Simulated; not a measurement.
Results of a calculation; reference values are marked as such.
All-electron atom: the einsteinium ion Es45+ in [Kr] 4d10 4f8 (the NIST ground configuration). Code: a radial shooting solver on a logarithmic mesh with Libxc functionals. Model: scalar-relativistic Kohn-Sham, SCAN, spin-polarised, spherical densities, finite nucleus; open shells are filled with parallel spins first (spin-orbit coupling, left out, can overturn this in heavy ions); meta-GGA in the generalised Kohn-Sham scheme; Fermi nuclear charge, rms radius 5.85 fm (estimated from 0.836 A^(1/3) + 0.57 fm).

Normalised radial functions P(r) = r R(r), r in bohr:

r,4s down,4d up,4f up
0.001046,0.3928,0.0001,0.0000
0.001179,0.4196,0.0001,0.0000
0.001329,0.4472,0.0002,0.0000
0.001499,0.4751,0.0003,0.0000
0.00169,0.5032,0.0004,0.0000
0.001905,0.5309,0.0005,0.0000
0.002148,0.5577,0.0007,0.0000
0.002422,0.5830,0.0009,0.0000
0.002731,0.6058,0.0013,0.0000
0.003079,0.6254,0.0017,0.0000
0.003472,0.6404,0.0024,0.0000
0.003914,0.6495,0.0033,0.0000
0.004413,0.6512,0.0045,0.0000
0.004976,0.6438,0.0061,0.0001
0.00561,0.6254,0.0083,0.0001
0.006326,0.5940,0.0113,0.0001
0.007132,0.5477,0.0153,0.0002
0.008042,0.4847,0.0208,0.0003
0.009067,0.4033,0.0280,0.0005
0.01022,0.3026,0.0378,0.0007
0.01153,0.1823,0.0507,0.0011
0.013,0.0433,0.0678,0.0017
0.01465,-0.1120,0.0902,0.0026
0.01652,-0.2788,0.1192,0.0040
0.01863,-0.4503,0.1564,0.0061
0.021,-0.6170,0.2037,0.0092
0.02349,-0.7575,0.2586,0.0134
0.02649,-0.8779,0.3305,0.0199
0.02986,-0.9509,0.4173,0.0295
0.03367,-0.9599,0.5199,0.0432
0.03796,-0.8899,0.6376,0.0628
0.0428,-0.7308,0.7680,0.0902
0.04826,-0.4806,0.9059,0.1283
0.05441,-0.1483,1.0432,0.1801
0.06135,0.2412,1.1671,0.2492
0.06917,0.6469,1.2608,0.3393
0.07799,1.0152,1.3044,0.4541
0.08794,1.2840,1.2762,0.5964
0.09915,1.3909,1.1564,0.7665
0.1118,1.2887,0.9302,0.9622
0.126,0.9591,0.5931,1.1776
0.1421,0.4235,0.1552,1.4023
0.1602,-0.2566,-0.3558,1.6214
0.1807,-0.9751,-0.8883,1.8119
0.2037,-1.6166,-1.3839,1.9523
0.2297,-2.0734,-1.7813,2.0215
0.259,-2.2782,-2.0248,2.0040
0.292,-2.2160,-2.0837,1.8931
0.3292,-1.9335,-1.9608,1.6955
0.3712,-1.5188,-1.6911,1.4316
0.4185,-1.0718,-1.3340,1.1318
0.4718,-0.6748,-0.9579,0.8310
0.532,-0.3765,-0.6207,0.5607
0.5998,-0.1836,-0.3592,0.3440
0.6763,-0.0773,-0.1834,0.1894
0.7625,-0.0276,-0.0815,0.0922
0.8597,-0.0082,-0.0309,0.0391
0.9694,-0.0020,-0.0099,0.0141

4s down: eigenvalue -3565.9 eV, 3 radial nodes at r = 0.0135, 0.0570, 0.153 bohr, <r> = 0.276 bohr, 90 % of the charge inside 0.393 bohr. 4d up: eigenvalue -2671.4 eV, 1 radial node at r = 0.148 bohr, <r> = 0.300 bohr, 90 % of the charge inside 0.438 bohr. 4f up: eigenvalue -2265.3 eV, 0 radial nodes, <r> = 0.280 bohr, 90 % of the charge inside 0.420 bohr.

The run behind this took 0.27 s of wall time on one thread (processor not recorded).
